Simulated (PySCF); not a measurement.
An unknown gives this computed stick spectrum. Method used: PySCF, TDDFT CAM-B3LYP/def2-SVPD, vertical, gas phase, core orbitals frozen in the response. Geometries: PBE0-D3(BJ)/def2-SVP, one conformer each.

| state | E (eV) | λ (nm) | f |
| --- | --- | --- | --- |
| S1 | 7.18 | 172.8 | 0.019 |
| S2 | 7.63 | 162.5 | 0.0002 |
| S3 | 7.70 | 161.0 | 0.022 |
| S4 | 7.72 | 160.5 | 0.0034 |
| S5 | 7.74 | 160.2 | 0.0091 |
| S6 | 7.96 | 155.8 | 0.040 |
| S7 | 7.99 | 155.2 | 0.039 |
| S8 | 8.01 | 154.7 | 0.019 |
| S9 | 8.09 | 153.2 | 0.061 |
| S10 | 8.15 | 152.1 | 0.110 |

Triplets computed (Tamm–Dancoff): 6.29, 6.55, 6.87, 6.88 eV.

Question: Which candidate is it?
A. `C1=CN(B2OCCO2)C=C1`
B. `[BH3-][P+]1(CCC#N)CCC1`
C. `C(=P/CN(C)C)/OC`

Answer: B. Its S1, at 7.18 eV, is the highest among the candidates; the nearest of the others has S1 at 5.83 eV. S1 is HOMO→LUMO+1 (60%), HOMO→LUMO (10%). Löwdin shares by element: HOMO boron 28%, phosphorus 22%, hydrogen 17% or more (atoms not listed hold the other 33%); LUMO carbon 27% or more, hydrogen 9% or more (atoms not listed hold the other 64%). At the same level the other candidates give, for their lowest levels:
- `CO/C=P\CN(C)C`: 4.60 eV (f 0.006); 5.05 eV (f 0.341); 5.52 eV (f 0.003); 5.77 eV (f 0.013); 5.91 eV (f 0.044); T1 2.59 eV; HOMO -7.34, LUMO 0.19 eV
- `c1ccn(B2OCCO2)c1`: 5.83 eV (f 0.079); 5.87 eV (f 0.000); 6.41 eV (f 0.162); 6.81 eV (f 0.013); 6.83 eV (f 0.000); T1 3.89 eV; HOMO -7.42, LUMO 0.79 eV

The values belong to the conformer `[BH3-:1][P+:2]1([CH2:3][CH2:4][C:5]#[N:6])[CH2:7][CH2:8][CH2:9]1`: B1–P2–C3–C4 -52°, P2–C3–C4–C5 180°.

Cost: 3 timed runs behind this (TDDFT CAM-B3LYP/def2-SVPD; inputs of 18 to 22 atoms) took 3.6 to 6.2 min of wall time each, on one thread of AMD EPYC 9R45 or Arm Neoverse V1. The hosts were shared with other jobs.
